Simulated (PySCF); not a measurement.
C4H12O2Sn (SMILES CC[O][Sn]([CH3])([CH3])[OH]), singlet, at a GFN2-xTB geometry (such geometries of metal compounds can be far from the true shape) (all electrons, no relativity). Base run: PySCF with CASSCF(2,3)/STO-3G.

PySCF was given this input:
```python
from pyscf import gto, scf, mcscf
import numpy

mol = gto.M(
    atom='''
C    -3.61170589   -0.54022551   -0.32267935
C    -2.17762267   -1.04637804   -0.39503868
O    -1.31929831    0.05176100   -0.51591814
Sn    0.61561461    0.15436043    0.03367245
C     1.78296867   -1.60796856   -0.54894702
C     1.06248790    2.22162707   -0.51767766
O     0.53404929   -0.01213446    2.01609325
H    -3.73517752    0.09420897    0.55077100
H    -4.29981132   -1.37905140   -0.26032755
H    -3.83561044    0.04614151   -1.20934032
H    -2.06469038   -1.70576535   -1.26563685
H    -1.95557515   -1.63513896    0.50477002
H     2.52632608   -1.79076159    0.21709338
H     2.26271671   -1.43213221   -1.50570061
H     1.11066901   -2.45718493   -0.62127059
H     1.64694099    2.67345955    0.27553522
H     1.61917575    2.24843463   -1.44617827
H     0.12048382    2.74507786   -0.63799227
H    -0.23095443    0.39534852    2.41930924
''',
    basis='sto-3g',
    verbose=4,
)

mf = scf.RHF(mol)
mf.kernel()
mc = mcscf.CASSCF(mf, 3, 2)
mc.fix_spin_(ss=0.0)
mc.kernel()
occ = numpy.linalg.eigvalsh(mc.fcisolver.make_rdm1(mc.ci, mc.ncas, mc.nelecas))[::-1]
ss = mc.fcisolver.spin_square(mc.ci, mc.ncas, mc.nelecas)[0]
print('natural occupations', occ.round(4), ' <S^2>', round(ss, 4))
```

Variants of this job, named by their change:

```
change                                            ΔE vs base (kcal/mol)                      natural occupations  <S^2> of the state  core-seconds (rough)
------------------------------------------------  ---------------------  ---------------------------------------  ------------------  --------------------
base                                                              0.000                           1.97 0.03 0.00                0.00                    10
solver = newton                                                   0.000                           1.97 0.03 0.00                0.00                     9
correction = SC-NEVPT2                                           -187.9                           1.97 0.03 0.00                0.00                    20
active space = 4 electrons, 6 orbitals                           -17.47            1.97 1.97 0.03 0.02 0.00 0.00                0.00                    30
orbitals = fixed (CASCI)                                           8.98                           2.00 0.00 0.00                0.00                     3
fix_spin_ = off                                                   0.000                           1.97 0.03 0.00                0.00                    10
state_average = 2 states                                          16.72                                        -                   -                    10
orbitals = fixed (CASCI); correction = SC-NEVPT2                 -187.2                           2.00 0.00 0.00                0.00                     4
active space = 6 electrons, 4 orbitals                             0.94                      2.00 2.00 1.97 0.03                0.00                    30
conv_tol = 1e-5                                                   0.305                           1.97 0.03 0.00                0.00                    10
active space = 8 electrons, 8 orbitals                           -35.82  1.98 1.97 1.97 1.96 0.04 0.03 0.02 0.02                0.00                    40
```

Active orbitals are taken around the Fermi level unless the row says otherwise; CASSCF can end in different local minima, and two programs can end on different orbitals. State-averaged rows give the lowest state.
